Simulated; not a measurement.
Computed with an electronic-structure code.

A structure relaxed at PBE0-D4/def2-TZVP, charge 0, multiplicity 1:

Cartesian coordinates in Å:
```
N 1.020 -1.364 -0.265
C 0.267 -0.622 0.428
O 0.324 -0.405 1.762
Si -1.080 0.373 -0.464
Se -0.371 2.505 -0.814
H 1.746 -1.836 0.282
H 1.067 -0.893 2.143
H -1.379 -0.324 -1.733
H -2.280 0.504 0.396
H 0.686 2.063 -1.734
```

Question: Give its formula and SMILES.

Answer: CH5NOSeSi, `N=C(O)[SiH2][SeH]`.

Question: Summarise the bond lengths by kind.

Answer: 1 × C–N 1.264 Å; 1 × H–N 1.024 Å; 1 × C–O 1.352 Å; 1 × C–Si 1.898 Å; 1 × H–O 0.967 Å; 1 × Se–Si 2.274 Å; 2 × H–Si 1.478 to 1.482 Å; 1 × H–Se 1.469 Å.

Wall-clock time of a run on this molecule (10 atoms): PBE0-D4/def2-TZVP relaxation, 83 s. It ran on 4 threads of Arm Neoverse V1. The host was shared with other jobs. The program was a development build.
